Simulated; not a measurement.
Consider the cleavage of the Si–Si bond: `C=C[SiH2][SiH2]F` + NH₃ → `C=C[SiH2]N` + `F[SiH3]`.

Isolated molecules relaxed with PBE0-D4/def2-TZVP; ΔE leaves out vibrations. CCSD(T)/CBS adds triple-zeta CCSD(T) − MP2 to the extrapolated MP2 energy (def2 sets, frozen cores). This one scheme is used for every species. Functionals use def2-TZVPP. HSE06 is defined as in plane-wave codes. Each species was taken in one conformer, which may not be the lowest.

CCSD(T)/CBS gives -0.57 eV.

Q: Another level gave -0.55 eV. Which?
A. r2SCAN0-D4/def2-TZVPP
B. HSE06/def2-TZVPP
C. CCSD/def2-TZVPP
D. MP2/def2-TZVPP

A: A. r2SCAN0-D4 -0.55, MP2/def2-TZVPP -0.66, CCSD/def2-TZVPP -0.61, HSE06 -0.45 eV.

Largest T1 diagnostic among the species: 0.012.

In def2-TZVPP, CCSD(T) changes the Hartree–Fock value by +0.19 eV (the triples alone add +0.03 eV) and MP2 changes it by +0.11 eV. From r2SCAN to r2SCAN0 (25 % exact exchange), in def2-TZVPP and without D4, ΔE moves by −0.04 eV.

CCSD(T)/CBS has its own doubt, a few kJ/mol and more with outer-core shells, so smaller differences from it don't rank the levels.

Wall-clock times of runs on species here (4 to 12 atoms): PBE0-D4/def2-TZVPP single point (4 runs), 0.46 to 6.5 s each; CCSD(T)/def2-TZVPP single point (4 runs), 1.4 s to 4 min each. They ran on 2 to 4 threads of AMD EPYC 7R13 or Arm Neoverse V1 (where recorded). Some hosts were shared with other jobs. The program was a development build.
